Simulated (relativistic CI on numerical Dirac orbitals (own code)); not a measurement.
## Calculated levels, Lu V

These numbers are calculated, not measured: Dirac-Coulomb-Breit CI, separate exchange-only KLI orbitals for each configuration, a model potential for QED, valence Slater integrals scaled by 0.85, P86 correlation estimate, and configurations built on the next ion tied to the tabulated ionisation energy (semi-empirical) (own radial code, finite nucleus).

Configuration list (outside the closed core [Kr] 4d10): 4f13 5s2 5p6, 4f12 5s2 5p6 5d, 4f12 5s2 5p6 6s, 4f12 5s2 5p6 6p, 4f12 5s2 5p6 6d, 4f12 5s2 5p6 7s, 4f12 5s2 5p6 5f, 4f12 5s2 5p6 6f, 4f11 5s2 5p6 5d2, 4f13 5s2 5p5 5d, 4f14 5s2 5p5, 4f13 5s2 5p4 5d2, 4f13 5s2 5p5 5f, 4f13 5s2 5p5 5g, 4f13 5s2 5p5 6s, 4f13 5s 5p6 5d, 4f14 5s2 5p4 5d, 4f12 5s2 5p6 7p, 4f13 5s2 5p5 6p, 4f12 5s2 5p6 5g, 4f12 5s2 5p6 7d, 4f11 5s2 5p6 5d 6s, 4f13 5s 5p6 5f, 4f12 5s2 5p5 6s 6p. Levels of other configurations are missing.

The lowest level is 4f13 5s2 5p6 2F°_7/2, with 98 % of that term; Hund's rules for 4f13 5s2 5p6 give 2F° with J = 7/2, in agreement.

| No. | Configuration | Term | J | E (cm⁻¹) | % | Next component (%) | jj configuration (%) |
| --- | --- | --- | --- | --- | --- | --- | --- |
| 1 | 4f13 5s2 5p6 | 2F° | 7/2 | 0.0 | 98 | 2 4f13 5s2 5p4 5d2 2F° | 4f7/2^7 (98) |
| 2 | 4f13 5s2 5p6 | 2F° | 5/2 | 11450.6 | 97 | 2 4f13 5s2 5p4 5d2 2F° | 4f5/2^5 4f7/2^8 (97) |
| 3 | 4f12(3H) 5d | 4F | 9/2 | 148856.4 | 84 | 11 4G | 4f7/2^6 5d3/2 (83) |
| 4 | 4f12(3H) 5d | 2K | 15/2 | 153087.4 | 52 | 41 4K | 4f7/2^6 5d3/2 (90) |
| 5 | 4f12(3H) 5d | 4G | 11/2 | 153871.7 | 76 | 16 4H | 4f7/2^6 5d3/2 (78) |
| 6 | 4f12(3H) 5d | 4F | 7/2 | 155597.6 | 62 | 17 2F | 4f7/2^6 5d3/2 (39) |
| 7 | 4f12(3H) 5d | 4K | 17/2 | 156632.0 | 99 | 1 2L | 4f7/2^6 5d5/2 (92) |
| 8 | 4f12(3H) 5d | 4H | 13/2 | 157164.7 | 37 | 32 4I | 4f7/2^6 5d3/2 (84) |
| 9 | 4f12(1G) 5d | 2F | 5/2 | 159672.6 | 35 | 21 4D | 4f7/2^6 5d3/2 (90) |
| 10 | 4f12(3H) 5d | 4G | 9/2 | 159779.8 | 37 | 24 2G | 4f7/2^6 5d3/2 (50) |
| 11 | 4f12(3F) 5d | 2H | 11/2 | 160139.0 | 35 | 21 4H | 4f7/2^6 5d3/2 (58) |
| 12 | 4f12(3H) 5d | 4F | 7/2 | 161305.9 | 33 | 21 2F | 4f7/2^6 5d3/2 (54) |
| 13 | 4f12(3H) 5d | 4I | 15/2 | 161445.6 | 83 | 16 2K | 4f7/2^6 5d5/2 (90) |
| 14 | 4f12(3H) 5d | 4H | 13/2 | 161615.5 | 48 | 28 4K | 4f7/2^6 5d5/2 (70) |
| 15 | 4f12(3H) 5d | 4G | 9/2 | 162300.7 | 43 | 20 4F | 4f7/2^6 5d3/2 (53) |
| 16 | 4f12(3H) 5d | 2H | 11/2 | 163119.9 | 31 | 15 4G | 4f7/2^6 5d3/2 (41) |
| 17 | 4f12(3H) 5d | 4F | 5/2 | 163674.4 | 76 | 12 2D | 4f5/2^5 4f7/2^7 5d5/2 (42) |
| 18 | 4f12(3H) 5d | 2F | 7/2 | 164143.4 | 69 | 20 4G | 4f7/2^6 5d5/2 (49) |
| 19 | 4f12(3H) 5d | 4K | 13/2 | 164455.4 | 40 | 36 2I | 4f5/2^5 4f7/2^7 5d3/2 (69) |
| 20 | 4f12(1G) 5d | 2D | 3/2 | 165526.2 | 46 | 38 4F | 4f7/2^6 5d5/2 (58) |
| 21 | 4f12(3F) 5d | 4G | 11/2 | 165683.3 | 50 | 21 2H | 4f7/2^6 5d5/2 (81) |
| 22 | 4f12(3F) 5d | 4F | 9/2 | 166956.5 | 37 | 31 2G | 4f7/2^6 5d5/2 (90) |
| 23 | 4f12(3H) 5d | 4G | 5/2 | 166987.0 | 28 | 27 2F | 4f5/2^5 4f7/2^7 5d3/2 (39) |
| 24 | 4f12(1G) 5d | 2G | 7/2 | 167426.6 | 39 | 26 4D | 4f7/2^6 5d5/2 (44) |
| 25 | 4f12(3F) 5d | 4H | 13/2 | 168114.1 | 44 | 39 2I | 4f7/2^6 5d5/2 (87) |
| 26 | 4f12(3H) 5d | 2G | 9/2 | 168123.0 | 52 | 36 4H | 4f5/2^5 4f7/2^7 5d3/2 (77) |
| 27 | 4f12(3H) 5d | 2H | 11/2 | 168385.4 | 43 | 40 4I | 4f5/2^5 4f7/2^7 5d3/2 (80) |
| 28 | 4f12(3H) 5d | 4K | 15/2 | 168737.8 | 58 | 32 2K | 4f5/2^5 4f7/2^7 5d5/2 (99) |
| 29 | 4f12(3H) 5d | 4G | 7/2 | 168968.5 | 36 | 25 4H | 4f5/2^5 4f7/2^7 5d5/2 (52) |
| 30 | 4f12(3F) 5d | 4F | 3/2 | 169821.4 | 46 | 37 4D | 4f5/2^5 4f7/2^7 5d3/2 (49) |
| 31 | 4f12(3H) 5d | 4K | 11/2 | 170813.6 | 35 | 35 2H | 4f5/2^5 4f7/2^7 5d3/2 (65) |
| 32 | 4f12(3H) 5d | 4G | 9/2 | 171189.6 | 25 | 24 2G | 4f5/2^5 4f7/2^7 5d5/2 (63) |
| 33 | 4f14 5s2 5p5‡ | 2P° | 3/2 | 171444.0 | 98 | 1 4f13 5s2 5p4 5d2 2P° | 5p3/2^3 (98) |
| 34 | 4f12(3H) 5d | 2F | 5/2 | 171818.8 | 29 | 24 4G | 4f5/2^5 4f7/2^7 5d5/2 (38) |
| 35 | 4f12(3F) 5d | 4G | 7/2 | 172142.3 | 54 | 12 4D | 4f5/2^5 4f7/2^7 5d3/2 (62) |
| 36 | 4f12(3H) 5d | 2H | 9/2 | 172256.7 | 37 | 28 2G | 4f5/2^5 4f7/2^7 5d3/2 (77) |
| 37 | 4f12(3F) 5d | 4G | 5/2 | 172673.4 | 40 | 32 2F | 4f5/2^5 4f7/2^7 5d3/2 (45) |
| 38 | 4f12(3H) 5d | 4H | 11/2 | 172993.1 | 51 | 18 2I | 4f5/2^5 4f7/2^7 5d5/2 (95) |
| 39 | 4f12(3H) 5d | 4I | 13/2 | 173198.6 | 57 | 29 2I | 4f5/2^5 4f7/2^7 5d5/2 (94) |
| 40 | 4f12(1D) 5d | 2D | 3/2 | 173680.3 | 34 | 24 2P | 4f7/2^6 5d3/2 (41) |
| 41 | 4f12(3F) 5d | 4H | 7/2 | 174035.0 | 34 | 31 2F | 4f5/2^5 4f7/2^7 5d5/2 (37) |
| 42 | 4f12(3F) 5d | 4D | 1/2 | 174807.3 | 80 | 12 2P | 4f5/2^5 4f7/2^7 5d3/2 (36) |
| 43 | 4f12(3F) 5d | 4F | 5/2 | 175207.7 | 38 | 31 2D | 4f7/2^6 5d5/2 (30) |
| 44 | 4f12(3F) 5d | 4H | 13/2 | 175872.6 | 43 | 36 2K | 4f5/2^5 4f7/2^7 5d5/2 (77) |
| 45 | 4f12(3H) 5d | 4G | 5/2 | 175954.2 | 28 | 25 4P | 4f5/2^5 4f7/2^7 5d5/2 (42) |

Energies count from the lowest computed level; ° marks odd parity. Percentages are summed over parent terms; the parents shown are those of the largest component, closed shells are left out there. Filled j subshells are mostly left out of the jj labels. ‡ marks configurations that were not tied to measured data.

The mean weight of the leading LS term, summed over parents, in these 45 levels is 51 %, and that of the leading jj configuration (from the same eigenvectors) 66 %, so jj coupling describes them better and the LS labels are nominal.

Configurations that consist of the next ion and one excited electron were tied to the tabulated ionisation energy; Rydberg ones are usually within 1,000 to 3,000 cm⁻¹ and the lowest ones within about 6,000 (9,000 in d shells), while levels on excited terms of the next ion carry the error of that term, and the other configurations can be misplaced by 10,000 cm⁻¹ or more. Rates follow the energies as ν³ (E1, M1) or ν⁵ (E2), so rates, branching and lifetimes can be off by large factors. Levels and lines within the n = 5 or 6 shells can be off by up to 10 % or somewhat more, and those that change n by about 2 %, since core polarisation is missing. 1 of the 32 excited levels that our extract of the measured tables holds in this range could be paired (the sources list more); they are missed by 342 cm⁻¹ on average and 342 at most, and levels without a partner can miss by more. Levels that differ in their count of f electrons can be misplaced by several ten thousand cm⁻¹, since the correlation energy of f electrons is missing or only estimated; rates across such gaps can be off by orders of magnitude.

LS names give the leading component of a level, which can be under half, so a name can repeat, a term be missing and a line seem to break the LS rules.

Timing: the run behind this needed 16 s on one thread (processor not recorded).
